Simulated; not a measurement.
Isoelectronic series with 71 electrons, all held in the configuration [Xe] 4f14 5d1 6s2, which need not be the ground one along the series. Calculated with a radial shooting solver on a logarithmic mesh with Libxc functionals: scalar-relativistic Kohn-Sham, PBE, spin-unpolarised, spherical densities, point nucleus. Total energies (hartree) and orbital eigenvalues (hartree):

ion,E (hartree),5d,6s
Lu,-14563.3445,-0.06430,-0.17123
W3+,-16140.4014,-1.32239,-1.14739
Ir6+,-17817.8738,-3.19077,-2.55981
Hg9+,-19598.0995,-5.53238,-4.33233
Bi12+,-21484.0467,-8.30662,-6.44278
Rn15+,-23479.2156,-11.49365,-8.88277
Ac18+,-25587.6663,-15.08206,-11.65049
U21+,-27814.0959,-19.06477,-14.74816
Am24+,-30163.9564,-23.43724,-18.18104
Cf27+,-32643.6211,-28.19651,-21.95703
Md30+,-35260.6133,-33.34071,-26.08665
Rf33+,-38023.9257,-38.86868,-30.58330
Bh36+,-40944.4734,-44.77977,-35.46371
Ds39+,-44035.7574,-51.07364,-40.74880
Lv45+,-50804.0705,-64.80898,-52.64610

5d drops below 6s between Lu and W3+.

Cost: 15 timed runs behind this needed 0.14 to 0.22 s of wall time each (median 0.15 s), on one thread (processor not recorded).
